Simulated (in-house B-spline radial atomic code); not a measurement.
Atomic self-consistent-field run: neutral uranium. Level of theory: Dirac-Kohn-Sham PBEsol, spherical fractional occupations, Fermi nucleus of rms radius 5.8571 fm; calculated with a radial B-spline atomic code at the basis-set limit.

Command:
```bash
python run_scf.py task.json out
```
Settings (nuclear radius in fm, mass in u):
```
Z                92
configuration    [Rn] 5f3 6d1 7s2
hamiltonian      dirac
method           pbesol
spin_polarised   False
nucleus          fermi
rms_radius       5.8571
atomic_mass      238.05079
speed_of_light   137.035999084
```

Output (hartree, bohr):
```
 radial grid: 76 intervals, B-splines of order 8, outer radius 50 bohr

 iter        energy (Eh)    residual
    1      -28051.721782    1.54e+00
    2      -28054.944828    2.71e-01
    3      -28057.739143    6.57e-02
    4      -28057.951625    2.24e-02
    5      -28057.968064    1.19e-02
    6      -28057.974970    3.52e-03
    7      -28057.975302    2.12e-03
    8      -28057.975570    4.15e-04
    9      -28057.975583    2.81e-05
   10      -28057.975583    2.10e-06
   11      -28057.975583    1.36e-07

 total energy                    -28057.97558
 kinetic                           34303.4042
 electron-nucleus                 -72361.2885
 Hartree                           10471.3408
 exchange-correlation               -471.4321

 first-order corrections (not in the total)
   Gaunt                            42.0545
   retardation                      -4.4367
   frequency dependence             -0.9924
   self-energy                      33.9053
   Uehling                          -8.4492
   Wichmann-Kroll                    0.4499
   recoil                            0.0367

 orbital      occ     eigenvalue          <r>       <r^2>       <1/r>     <1/r^2>       <r^4>       r_max    small
 1s1/2      2.000     -4248.5390    0.0136649 0.000262273      122.38     40906.8 1.96541e-07    0.008133  1.27e-01
 2s1/2      2.000      -793.5554     0.056568  0.00386243     30.9518     6502.42 2.66625e-05     0.04859  3.00e-02
 2p1/2      2.000      -766.1033     0.045774  0.00265771     30.9419      2090.4 1.52136e-05     0.03465  3.02e-02
 2p3/2      4.000      -625.5484    0.0559987  0.00382242     22.7851     713.246 2.87245e-05     0.04358  2.55e-02
 3s1/2      2.000      -200.3136     0.147271   0.0249807     11.2664     1536.43 0.000948231      0.1371  1.03e-02
 3p1/2      2.000      -187.6324     0.138269   0.0224173     11.1844     511.466 0.000802645      0.1268  1.03e-02
 3p3/2      4.000      -155.2528     0.156672   0.0285416      9.0283     177.204  0.00127538      0.1446  8.89e-03
 3d3/2      4.000      -134.8299     0.135084   0.0214149     8.93281     100.604 0.000807373      0.1112  8.78e-03
 3d5/2      6.000      -128.2556      0.14052   0.0230447     8.49722     88.9394 0.000921951      0.1159  8.44e-03
 4s1/2      2.000       -51.0153     0.320226    0.115913     4.83047     419.913   0.0192696      0.3052  3.73e-03
 4p1/2      2.000       -45.2662     0.318391    0.115521     4.72434     138.303   0.0195913       0.301  3.64e-03
 4p3/2      4.000       -36.8216     0.354954    0.143128     3.98146     48.4612   0.0298819      0.3355  3.11e-03
 4d3/2      4.000       -27.5729     0.351716    0.142586     3.80211      26.337   0.0313938      0.3232  2.90e-03
 4d5/2      6.000       -26.0189     0.362686     0.15138     3.64899     23.2994   0.0352872      0.3332  2.77e-03
 5s1/2      2.000       -11.3290     0.668035    0.499023     2.14329     108.084    0.349413      0.6345  1.20e-03
 5p1/2      2.000        -9.0905     0.694807    0.542226     2.03272     33.9574    0.420015      0.6526  1.11e-03
 5p3/2      4.000        -7.0896     0.774082    0.672601     1.75741     12.0887    0.647168      0.7247  9.25e-04
 4f5/2      6.000       -13.8625     0.352085    0.145283     3.38213     13.8923    0.037781      0.2833  2.43e-03
 4f7/2      8.000       -13.4577     0.357513    0.149649     3.32463     13.3756   0.0399923      0.2877  2.38e-03
 5d3/2      4.000        -3.7957     0.868152    0.856236     1.53416     5.71233     1.10962       0.784  7.32e-04
 5d5/2      6.000        -3.4990     0.896402     0.91292     1.47676     5.04931     1.26388      0.8078  6.93e-04
 6s1/2      2.000        -1.7479      1.47489     2.43035    0.903493     21.9741     8.48973       1.352  2.92e-04
 6p1/2      2.000        -1.1008      1.65062     3.06455      0.7988     6.01161     14.0021       1.475  2.32e-04
 6p3/2      4.000        -0.7740      1.89326     4.04176    0.682264     2.06193     24.7611       1.671  1.77e-04
 5f5/2      1.286        -0.1373      1.47771     2.76572    0.920189     1.52014     19.7039       1.054  2.94e-04
 5f7/2      1.714        -0.1068      1.53426     3.01662    0.891577     1.42476     24.8285       1.075  2.79e-04
 6d3/2      0.400        -0.0980      3.14983      11.879    0.413626    0.473605      277.45       2.344  6.37e-05
 6d5/2      0.600        -0.0799      3.37159     13.6749     0.38639    0.393172     374.145       2.476  5.54e-05
 7s1/2      2.000        -0.1568      4.05051     18.5338    0.309722     2.37067     531.253       3.485  3.63e-05
```

Run time, properties included: 4.5 s on 1 thread of Intel(R) Xeon(R) 6975P-C (shared host).

For the Dirac Hamiltonian the kinetic term is c α·p + (β - 1)c².
